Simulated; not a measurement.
A set of 12 reactions (substitution), with CCSD(T)/CBS values in kJ/mol:

```json
{"reaction": "`CC[Si](N)(O)Cl` + `[SiH3][CH]1[NH][AlH]1` → `C[N]1[AlH][CH]1[SiH3]` + `C[Si](N)(O)Cl`", "ΔE": "10.2"}
{"reaction": "`NCN` + `[OH][GeH3]` → `NC[O][GeH3]` + NH₃", "ΔE": "-5.7"}
{"reaction": "`CSC=N` + `C=N` → `C=NC=N` + CH₃SH", "ΔE": "10.0"}
{"reaction": "`C=CCC(F)Cl` + HBr → `FC(Cl)Br` + `C=CC`", "ΔE": "46.7"}
{"reaction": "`CCC(N)CN` + `CCCS` → `CCCSCC` + `NCCN`", "ΔE": "12.3"}
{"reaction": "`C=C(C)CN` + `[NH2][Al]([F])[F]` → `C[NH][Al]([F])[F]` + `C=CCN`", "ΔE": "66.2"}
{"reaction": "`[CH3][SbH][CH2]N` + `PS` → `NCSP` + `[CH3][SbH2]`", "ΔE": "5.1"}
{"reaction": "`CBNC[SiH3]` + H–F → `FC[SiH3]` + `CBN`", "ΔE": "33.8"}
{"reaction": "`C[CH](Cl)[GeH3]` + HBr → `CC(Cl)Br` + GeH₄", "ΔE": "37.6"}
{"reaction": "`CBCC#CC` + HBr → `CBCBr` + `C#CC`", "ΔE": "19.3"}
{"reaction": "`CCB(C)[SiH3]` + HCl → `CB([SiH3])CCl` + CH₄", "ΔE": "3.6"}
{"reaction": "`COC[SiH2]F` + H–F → `COCF` + `F[SiH3]`", "ΔE": "29.8"}
```

Gas-phase electronic energies from the program, PBE0-D4/def2-TZVP geometries. CBS: MP2 limit from def2 TZ/QZ plus the TZ coupled-cluster correction, frozen cores. This one scheme is used for every species. Functionals use def2-TZVPP. B3LYP here is the variant with VWN-RPA as its local correlation; programs differ in this. def2 core potentials past Kr. For Br, Ge, Sb outer-core shells are correlated without core-valence functions, which leaves a few kJ/mol of doubt a bond. Scalar relativity is left out up to krypton. One conformer a species, not always the lowest. Close contacts that the SMILES don't draw, and that count in the energies: Br···B 2.47 Å in `CBCBr`; Cl···B 2.32 Å in `CB([SiH3])CCl`.

Problem. Give the mean, mean absolute and largest difference (level minus CCSD(T)/CBS, kJ/mol) for: B3LYP-D4, ωB97X-V, ωB97M-V, PBE, PBE0, B3LYP, HF/def2-TZVPP, SCS-MP2/def2-TZVPP, CCSD/def2-TZVPP, CCSD(T)/def2-TZVPP, MP2/def2-QZVPP, SCS-MP2/def2-QZVPP, MP2/CBS(def2), CCSD/CBS(def2). (An estimate is asked.)

Solution. Computed: 
```csv
level,mean,mean absolute,largest
B3LYP-D4,-4.8,5.7,-12.7
ωB97X-V,-3.6,4.7,-14.9
ωB97M-V,-2.6,3.4,-11.7
PBE,-6.1,8.1,-17.2
PBE0,-3.8,5.9,-11.3
B3LYP,-7.7,8.4,-23.3
HF/def2-TZVPP,-8.1,10.5,-35.3
SCS-MP2/def2-TZVPP,-2.0,2.3,-9.1
CCSD/def2-TZVPP,-1.1,3.4,-9.2
CCSD(T)/def2-TZVPP,-1.1,2.3,-6.9
MP2/def2-QZVPP,1.7,3.0,7.8
SCS-MP2/def2-QZVPP,-1.2,1.6,-4.9
MP2/CBS(def2),2.2,3.6,8.7
CCSD/CBS(def2),0.0,1.6,4.2
```

The largest T1 diagnostic in the set is 0.015, for `C[N]1[AlH][CH]1[SiH3]` (customary mark 0.02).

CCSD(T)/CBS is a level of theory with its own doubt, and the functionals carry their triple-zeta basis error, so these figures describe this set and don't rank the functionals.

Wall-clock times of runs on species here (2 to 18 atoms): PBE0-D4/def2-TZVPP single point (45 runs), 0.15 to 9.5 s each on 2 to 4 threads, plus one NVIDIA H100 GPU for 2 of the runs; wB97X-V/def2-TZVPP single point (45 runs), 0.4 to 22 s each on 2 to 4 threads, plus one NVIDIA H100 GPU for 2 of the runs; PBE0-D4/def2-TZVP relaxation (45 runs), 0.65 s to 2.1 min each on 2 to 4 threads, plus one NVIDIA H100 GPU for 3 of the runs; PBE0-D4/def2-TZVP vibrational analysis (32 runs), 1.2 s to 4.5 min each on 2 to 4 threads, plus one NVIDIA H100 GPU for one of the runs. They ran on various AMD EPYC, Arm Neoverse and Intel Xeon processors (where recorded). Some hosts and some GPUs were shared, and the program was a development build.
